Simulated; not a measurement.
Neutral roentgenium, 111 electrons, occupied as [Rn] 5f14 6d10 7s1 (a chosen configuration; the ground configuration is not known). Method: scalar-relativistic Kohn-Sham, PBE, spin-polarised, spherical densities, finite nucleus; open shells are filled with parallel spins first (spin-orbit coupling, left out, can overturn this in heavy ions); Fermi nuclear charge, rms radius 6.05 fm (estimated from 0.836 A^(1/3) + 0.57 fm); computed with a radial shooting solver on a logarithmic mesh with Libxc functionals.

X-ray form factor f0, the Fourier transform of the density (f0(0) = 111):

sin(theta)/lambda (1/angstrom),f0 (electrons)
0.05,109.603
0.1,105.880
0.15,100.833
0.2,95.352
0.25,89.958
0.3,84.880
0.4,75.867
0.5,68.262
0.6,61.821
0.8,51.626
1,44.103
1.25,37.295
1.5,32.244
2,24.464

Timing: the calculation behind this took 0.4 s (wall time) on one thread (processor not recorded).
